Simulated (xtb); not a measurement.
Br4Sn, singlet, at the GFN2-xTB geometry of the triplet, not relaxed for the singlet. The Sn–Br bonds are much longer than in ground-state SnBr4, so the gap and charges are not those of the equilibrium molecule.

Here is a job for xtb.
```
$ xtb mol.xyz --gfn 2 --chrg 0 --uhf 0 --json

# file mol.xyz
5

Br    -0.97354049     2.40773642    -0.82306941
Sn    -0.00000000     0.00000000     0.00000000
Br    -1.87526805    -1.93047420    -0.42315263
Br     0.59546147     0.12105192     2.65578446
Br     2.25334707    -0.59831415    -1.40956242
```

Problem. What does this run give for the HOMO-LUMO gap, total energy, dipole moment, partial charges in atom order?

Solution. 
| Property | Result |
|---|---|
| HOMO-LUMO gap | 0.56 eV |
| total energy | -18.6203 Eh |
| dipole moment | 0.00 D |
| partial charges in atom order | Br1 -0.14, Sn2 0.55, Br3 -0.14, Br4 -0.14, Br5 -0.14 |
